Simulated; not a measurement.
In(CNMe)Cl3 (C2H3Cl3InN). Charge 0, multiplicity 1. Geometry r2SCAN-D4/def2-SVP; atoms count from 1.

```tsv
atom	x (Å)	y (Å)	z (Å)
C1	-0.110	0.045	0.163
C2	1.270	-0.437	-1.957
Cl3	-1.598	-1.740	2.884
Cl4	-3.254	1.482	1.130
Cl5	0.151	1.868	3.241
In6	-1.366	0.470	2.107
N7	0.513	-0.172	-0.795
H8	1.493	0.509	-2.470
H9	0.693	-1.091	-2.627
H10	2.209	-0.934	-1.675
```

In the def2 sets In takes a core potential; there is no spin–orbit coupling. Another isomer (singlet) lies 0.91 eV lower at PBE0-D4/def2-TZVP; other spin states weren't run for this one.

(1) Estimate the Mulliken populations from the PBE0/def2-TZVP orbitals of the program.

(2) And the Mayer bond orders between heavy atoms (over 0.3)?

Results:

(1) 
```tsv
atom	charge (e)
C1	-0.13
C2	-0.27
Cl3	-0.40
Cl4	-0.40
Cl5	-0.40
In6	0.95
N7	0.10
H8	0.19
H9	0.19
H10	0.19
```
Mulliken values depend strongly on the basis.

(2) C1–In6 0.39 (2.35 Å); C1–N7 2.58 (1.16 Å); C2–N7 0.90 (1.41 Å); Cl3–In6 0.93 (2.35 Å); Cl4–In6 0.93 (2.35 Å); Cl5–In6 0.93 (2.35 Å).
